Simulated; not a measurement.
Rn X, 77 electrons, occupied as [Xe] 4f13 5d10 (not the ground configuration).

Calculated with a radial shooting solver on a logarithmic mesh with Libxc functionals: scalar-relativistic Kohn-Sham, PBE, spin-polarised, spherical densities, finite nucleus; open shells are filled with parallel spins first (spin-orbit coupling, left out, can overturn this in heavy ions); Fermi nuclear charge, rms radius 5.6915 fm.

Energy parts (eV):
total: -640007.98
kinetic: 733464.30
electron-nucleus: -1594350.43
Hartree: 232146.78
exchange-correlation: -11268.64

Orbitals (lengths in bohr, moments of r in powers of bohr; <r^-3> diverges for s and p1/2; r(max) is where P^2 peaks):
orbital  occ.  eigenvalue (eV)    r(max)       <r^4>  <1/r>  <r^-3>
1s down     1        -98700.19  0.009128   2.784e-07  109.2       -
1s up       1        -98700.19  0.009128   2.784e-07  109.2       -
2s up       1        -18096.84   0.05343  0.00003936  25.70       -
2s down     1        -18096.80   0.05343  0.00003936  25.70       -
2p up       3        -15374.67   0.04490  0.00003376  22.18   35840
2p down     3        -15374.64   0.04490  0.00003376  22.18   35840
3s up       1        -4553.050    0.1508    0.001399  9.515       -
3s down     1        -4552.070    0.1508    0.001399  9.516       -
3p up       3        -3782.867    0.1519    0.001598  8.505    8468
3p down     3        -3781.851    0.1519    0.001597  8.507    8471
3d up       5        -3042.989    0.1239    0.001228  7.948   994.7
3d down     5        -3042.207    0.1239    0.001227  7.949   995.1
4s up       1        -1195.877    0.3370     0.02917  4.137       -
4s down     1        -1194.347    0.3371     0.02919  4.136       -
4p up       3        -942.5157    0.3570     0.03934  3.696    2162
4p down     3        -941.0683    0.3570     0.03939  3.695    2160
4d up       5        -664.0647    0.3610     0.05058  3.340   228.8
4d down     5        -662.6546    0.3610     0.05069  3.338   228.5
4f up       7        -361.5264    0.3184     0.06570  2.987   49.28
4f down     6        -360.0205    0.3185     0.06611  2.985   49.21
5s up       1        -332.8574    0.7126      0.5741  1.825       -
5s down     1        -332.4064    0.7131      0.5760  1.823       -
5p up       3        -256.7023    0.7890      0.9271  1.588   475.0
5p down     3        -256.3898    0.7897      0.9304  1.586   473.5
5d up       5        -170.7210    0.9050       1.924  1.307   40.14
5d down     5        -170.5294    0.9059       1.931  1.305   40.01

The highest occupied level is 5d down at -170.53 eV. The density falls to 0.001 e/bohr^3 at r = 2.39 bohr. Spin moment in Bohr magnetons: 1.

Cost: the run behind this needed 0.33 s (wall time) on one thread (processor not recorded).
